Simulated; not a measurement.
Reactions of C$_{2}$H$_{9}$InSi (`[SiH3]C[CH2][InH2]`).

Calculated with an electronic-structure code (gas phase, PBE0-D4/def2-TZVP geometries, no zero-point term in ΔE). CCSD(T)/CBS is the MP2 limit (def2-TZVPP, def2-QZVPP) plus CCSD(T) − MP2 in def2-TZVPP, frozen cores. This one scheme is used for every species, atoms too. For atomizations the MP2-based limit and the directly extrapolated one differ by several kJ/mol either way, and by 10 to 25 for some Ge, Se and Sn compounds, so smaller differences from it don't rank the levels. Functionals use def2-TZVPP. Open shells (•) are unrestricted, without spin–orbit coupling. Spin–orbit coupling would lower the free atoms: a little for C, Si; strongly for In. Elements past krypton have def2 core potentials. For In, Se outer-core shells are correlated without core-valence functions, so the limit isn't a true one: a few kJ/mol of doubt a bond, and 10 to 20 or more in all where bonds break to atoms. Scalar relativity is left out up to krypton. One conformer a species, not always the lowest. Close contacts that the SMILES don't draw, and that count in the energies: In···Cl 2.94 Å in `ClC[CH2][InH2]`.

| reaction | CCSD(T)/CBS(def2) (kJ/mol) |
| --- | --- |
| `[SiH3]C[CH2][InH2]` + HCl → `ClC[CH2][InH2]` + SiH₄ | 35 |
| `[SiH3]C[CH2][InH2]` + NH₃ → `N[CH2][InH2]` + `C[SiH3]` | 49 |
| `[SiH3]C[CH2][InH2]` + `CC=O` → `C[C](=O)[InH2]` + `CC[SiH3]` | 5 |
| `[SiH3]C[CH2][InH2]` + `[SiH3]C1=CN1` → `[SiH3]C1=CN1[SiH3]` + `C[CH2][InH2]` | ? |
| `[SiH3]C[CH2][InH2]` → 2 C• + 9 H• + In• + Si• | 4098 |
| `[SiH3]C[CH2][InH2]` + `NCF` → `FCNC[SiH3]` + `[CH3][InH2]` | ? |
| `[SiH3]C[CH2][InH2]` + H₂S → `[SiH3]CCS` + `[InH3]` | 36 |
| `[SiH3]C[CH2][InH2]` → `[CH2]` (triplet) + `[SiH3][CH2][InH2]` | 413 |
| `[SiH3]C[CH2][InH2]` + `BNC` → `BN(C)[SiH3]` + `C[CH2][InH2]` | -32 |
| `[SiH3]C[CH2][InH2]` + H₂Se → `[SeH][InH2]` + `CC[SiH3]` | ? |

Fill in the missing values. (An estimate is asked.)

The program gave: `[SiH3]C[CH2][InH2]` + `[SiH3]C1=CN1` → `[SiH3]C1=CN1[SiH3]` + `C[CH2][InH2]`: -21.3 kJ/mol; `[SiH3]C[CH2][InH2]` + `NCF` → `FCNC[SiH3]` + `[CH3][InH2]`: +34.4 kJ/mol; `[SiH3]C[CH2][InH2]` + H₂Se → `[SeH][InH2]` + `CC[SiH3]`: -142.9 kJ/mol.

Largest T1 diagnostic: 0.018, for `C[C](=O)[InH2]`.

Wall-clock times of runs on species here (2 to 13 atoms): PBE0-D4/def2-TZVPP single point (25 runs), 0.2 to 7.5 s each; PBE0-D4/def2-TZVP relaxation (25 runs), 0.6 s to 4.1 min each; MP2/def2-QZVPP single point (14 runs), 4.6 to 50 s each; PBE0-D4/def2-TZVP vibrational analysis (24 runs), 1.5 s to 6.8 min each. They ran on 2 to 4 threads of various AMD EPYC and Arm Neoverse processors (where recorded). Some hosts were shared, so the times are rough. The program was a development build.
